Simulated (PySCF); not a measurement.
Someone meant to run HF/aug-cc-pVDZ (PySCF) on lithium fluoride (FLi), singlet, geometry from GFN2-xTB (such geometries of metal compounds can be far from the true shape).

The PySCF input:
```python
from pyscf import gto, scf

mol = gto.Mole()
mol.atom = '''
Li   -0.00000000   -0.00000000   -2.15510692
F     0.00000000    0.00000000    0.71836897
'''
mol.basis = 'aug-cc-pvdz'
mol.verbose = 4
mol.build()

mf = scf.RHF(mol)
mf.kernel()
```

Output, abridged:

```
PySCF version 2.14.0

[INPUT] verbose = 4
[INPUT] num. atoms = 2
[INPUT] num. electrons = 12
[INPUT] charge = 0
[INPUT] spin (= nelec alpha-beta = 2S) = 0
[INPUT] symmetry False subgroup None
[INPUT] Mole.unit = angstrom
[INPUT] Symbol           X                Y                Z      unit          X                Y                Z       unit  Magmom
[INPUT]  1 Li     0.000000000000   0.000000000000  -2.155106920000 AA    0.000000000000   0.000000000000  -4.072561847955 Bohr   0.0
[INPUT]  2 F      0.000000000000   0.000000000000   0.718368970000 AA    0.000000000000   0.000000000000   1.357520609686 Bohr   0.0

nuclear repulsion = 4.97230018339914
number of shells = 16
number of NR pGTOs = 70
number of NR cGTOs = 46
basis = aug-cc-pvdz
ecp = {}

******** <class 'pyscf.scf.hf.RHF'> ********
method = RHF
initial guess = minao
damping factor = 0
level_shift factor = 0
DIIS = <class 'pyscf.scf.diis.CDIIS'>
diis_start_cycle = 1
diis_space = 8
diis_damp = 0
SCF conv_tol = 1e-09
SCF conv_tol_grad = None
SCF max_cycles = 50
direct_scf = True
direct_scf_tol = 1e-13
Set gradient conv threshold to 3.16228e-05
Initial guess from minao.
init E= -106.424556467087
  HOMO = -0.61411199748283  LUMO = -0.0747125149263042  gap/eV = 14.67781
cycle= 1 E= -106.768152285091  delta_E= -0.344  |g|= 0.655  |ddm|= 0.677
  HOMO = -0.181322001739904  LUMO = -0.0522905237096483  gap/eV = 3.51113
cycle= 2 E= -106.794096979027  delta_E= -0.0259  |g|= 0.615  |ddm|= 0.661
  HOMO = -0.361533091027592  LUMO = -0.0497636223049618  gap/eV = 8.48368
cycle= 3 E= -106.854002388877  delta_E= -0.0599  |g|= 0.0162  |ddm|= 0.278
  HOMO = -0.367983893000372  LUMO = -0.0490960182402143  gap/eV = 8.67738
cycle= 4 E= -106.854130749809  delta_E= -0.000128  |g|= 0.00813  |ddm|= 0.0222
  HOMO = -0.370079048545998  LUMO = -0.0486241718410456  gap/eV = 8.74723
cycle= 5 E= -106.854158776258  delta_E= -2.8e-05  |g|= 0.0016  |ddm|= 0.0098
  HOMO = -0.369568348210534  LUMO = -0.0484828062231388  gap/eV = 8.73718
cycle= 6 E= -106.854162087873  delta_E= -3.31e-06  |g|= 0.000401  |ddm|= 0.00388
  HOMO = -0.369330795048425  LUMO = -0.0484583903815912  gap/eV = 8.73138
cycle= 7 E= -106.854162330344  delta_E= -2.42e-07  |g|= 8.77e-05  |ddm|= 0.00114
  HOMO = -0.369307936733081  LUMO = -0.0484558829625676  gap/eV = 8.73083
cycle= 8 E= -106.854162340809  delta_E= -1.05e-08  |g|= 1.42e-05  |ddm|= 0.000264
  HOMO = -0.369312151642243  LUMO = -0.0484559071712498  gap/eV = 8.73094
cycle= 9 E= -106.854162340965  delta_E= -1.55e-10  |g|= 2.4e-06  |ddm|= 3.71e-05
  HOMO = -0.369312304301221  LUMO = -0.0484558999554965  gap/eV = 8.73095
Extra cycle  E= -106.85416234097  delta_E= -5.39e-12  |g|= 1.07e-06  |ddm|= 5.41e-06
converged SCF energy = -106.85416234097
```

Task: Find the mistake and give the fix.

Result: Coordinates in bohr were typed where the program reads ångström. The run ends without an error, but with the wrong result: -106.85416 Eh against -106.95616 Eh for the correct input (64.0 kcal/mol). Signs: nuclear repulsion 4.97 Eh in place of 9.40 Eh. Mend: convert the coordinates to ångström or declare the unit.
```diff
 mol.atom = '''
-Li   -0.00000000   -0.00000000   -2.15510692
-F     0.00000000    0.00000000    0.71836897
+    Li   -0.00000000   -0.00000000   -1.14043347
+    F     0.00000000    0.00000000    0.38014449
 '''
```
